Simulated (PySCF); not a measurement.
C4H6F2, SMILES CC(C)=C(F)F.

Coordinates come from a PBE0-D3(BJ)/def2-SVP optimisation.

Two levels are set side by side: PBE/def2-TZVP (PySCF) and M06-2X/def2-TZVP (PySCF). Same geometry, gas phase. Differences are taken from unrounded values.

```tsv
quantity	M06-2X
orbital gap (eV)	9.90
highest occupied level (eV)	-8.12
lowest empty level (eV)	1.78
dipole moment (D)	1.79
mean polarisability (bohr³)	49.6
```

Problem. What does PBE give, and how far is it from M06-2X? (The exact figures need the calculation; the answer reports its results.)

Solution. 
| quantity | PBE | PBE minus M06-2X |
|---|---|---|
| orbital gap (eV) | 5.51 | -4.39 |
| highest occupied level (eV) | -5.57 | 2.55 |
| lowest empty level (eV) | -0.06 | -1.84 |
| dipole moment (D) | 1.49 | -0.30 |
| mean polarisability (bohr³) | 52.0 | 2.4 |

Without exact exchange PBE keeps part of each electron's self-repulsion, which lifts occupied levels and narrows the gap. Loosely held outer electrons make PBE densities more polarisable. Differences between two approximate levels are no errors against the true value.

Rough cost on one machine, each run with all the roots and properties that it gave: M06-2X against PBE about 4 times.
